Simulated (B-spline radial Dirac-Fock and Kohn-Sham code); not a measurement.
**Subshell cross sections of Lr, photon energy 317 eV**

System: the free lawrencium atom, configuration [Rn] 5f14 7s2 7p1.

Level of theory: independent-particle photoionisation in a Dirac-Hartree-Slater potential with a Latter tail, all multipoles, thresholds from Dirac-Fock ΔSCF; a radial finite-basis atomic code. The asymmetry parameter β is from the dipole term alone. Kinetic energies are from the vacuum level. Open shells are spread statistically over j, without multiplet splitting.

```
  subshell  electrons  binding (eV)  kinetic (eV)  σ (kb)      β
O4 (5d3/2)          4         187.1         129.9     141   0.91
O5 (5d5/2)          6         169.8         147.2     181  -0.03
O6 (5f5/2)          6         19.71         297.3    67.4  -0.99
O7 (5f7/2)          8         17.15         299.9     107  -0.91
   P1 (6s)          2         82.62         234.4    22.6  -0.14
P2 (6p1/2)          2         52.44         264.6    27.7   0.62
P3 (6p3/2)          4         32.97         284.0    51.7  -0.22
   Q1 (7s)          2          7.99         309.0    2.56   0.15
Q2 (7p1/2)       0.33          4.39         312.6   0.255   0.43
Q3 (7p3/2)       0.67          3.42         313.6   0.391  -0.16
```

Branching ratios of the spin-orbit partners (statistical value in brackets): 5d 1.29 (1.50), 5f 1.59 (1.33), 6p 1.87 (2.00), 7p 1.54 (2.00).

Run: 6.3 s of CPU time on 1 thread of AMD EPYC 9R45 96-Core Processor (shared host), peak memory 0.52 GiB.

Values without a named source are computed, but for edge energies of neutral atoms, which are taken from tables.
